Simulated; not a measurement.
input.yaml

```yaml
crystal:
  periodic: [false, false, false]
  atoms:
    - { symbol: B, position_ang: [0.013753, -0.259658, 0.008381] }
    - { symbol: F, position_ang: [0.014352, 0.071988, 1.577785] }
    - { symbol: F, position_ang: [1.152052, 0.14595, -0.531444] }
    - { symbol: F, position_ang: [-1.144719, 0.100164, -0.520885] }
    - { symbol: H, position_ang: [0.041195, -1.561889, 0.328507] }
    - { symbol: H, position_ang: [0.034765, -1.022454, 1.271856] }
basis:
  gaussian: { orbitals: def2-SVP }
hamiltonian:
  xc: pbe0
  dispersion: d4
md:
  timestep: 0.5
  n_steps: 200
  ensemble: nve
  temperature: 300.0
  initial_velocities: maxwell_boltzmann
  seed: 4970
```

Run as:

```bash
$ dft run input.yaml --threads 1 --pin off --max-ram 2048MiB --backend cpu --events-out ev --progress --plain --runs-dir out
```

Hardware: 1 thread of Arm Neoverse V1, with other jobs on the host.

Task: Roughly how long does this run take, and how much memory?

Result: 5.5 min, with a peak of 0.12 GiB, for 201 ionic steps.
